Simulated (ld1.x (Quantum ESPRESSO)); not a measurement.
**Logarithmic derivatives: nitrogen, PAW**

```json
{
 "Element": "N",
 "Generator": "ld1.x (Quantum ESPRESSO) 7.5",
 "Type": "PAW",
 "Functional": "PBE",
 "Relativity": "scalar-relativistic",
 "Frozen core": "none",
 "Valence charge": "7",
 "Reference configuration": "1s2 2s2 2p3",
 "Partial waves": "1s (bound): rcut 0.35, rcutus 0.45 bohr; 2s (bound): rcut 0.35, rcutus 0.45 bohr; 2p (bound): rcut 1.40, rcutus 1.75 bohr; 2p channel at 0.75 Ry: rcut 1.40, rcutus 1.75 bohr; 3d channel at -0.2 Ry: rcut 1.75, rcutus 1.85 bohr; 3d channel at 2.25 Ry: rcut 1.75, rcutus 1.85 bohr",
 "Local potential": "all-electron potential smoothed inside 1.65 bohr (lloc = -1)",
 "Core correction": "none",
 "Augmentation charge": "PSQ, inside the norm-conserving radii"
}
```

The phase is arctan(r·u′/u) with u = r·R(r), unwrapped; energies in Ry, scanned from -30 to 5 Ry. A pole is an energy at which the radial function vanishes at the test radius. The pseudo phase is shifted by a multiple of π to meet the all-electron one at the reference energy, and phase errors are pseudo minus all-electron; the curves can meet again beyond the range given. Levels narrower than the energy grid can be missing from the lists of poles.

| channel | radius (bohr) | reference energy (Ry) | poles, all-electron | poles, pseudo | unbroken range about the reference energy with phases within 0.05 rad | phase error 1 Ry above the reference energy (rad) |
| --- | --- | --- | --- | --- | --- | --- |
| s | 2.01 | -1.37 | -0.64 | -0.63 | below 2.9 | +0.001 |
| p | 2.01 | -0.52 | 0.23 | 0.23 | the whole range | +0.000 |
| d | 2.01 | -0.20 | none | none | the whole range | +0.000 |

Phases in the d channel:

| E (Ry) | all-electron | pseudo |
| --- | --- | --- |
| -30.00 | 1.481 | 1.481 |
| -28.40 | 1.479 | 1.479 |
| -26.80 | 1.476 | 1.476 |
| -25.20 | 1.473 | 1.473 |
| -23.60 | 1.470 | 1.470 |
| -22.00 | 1.467 | 1.467 |
| -20.40 | 1.463 | 1.463 |
| -18.80 | 1.459 | 1.459 |
| -17.20 | 1.454 | 1.454 |
| -15.60 | 1.448 | 1.448 |
| -14.00 | 1.442 | 1.442 |
| -12.40 | 1.434 | 1.434 |
| -10.80 | 1.425 | 1.425 |
| -9.20 | 1.414 | 1.414 |
| -7.60 | 1.400 | 1.400 |
| -6.00 | 1.382 | 1.382 |
| -4.40 | 1.356 | 1.356 |
| -2.80 | 1.316 | 1.316 |
| -1.20 | 1.244 | 1.244 |
| 0.40 | 1.064 | 1.064 |
| 2.00 | 0.069 | 0.069 |
| 3.60 | -1.305 | -1.305 |

Run time: the run behind this took 1.7 s of wall time on one thread (processor not recorded).
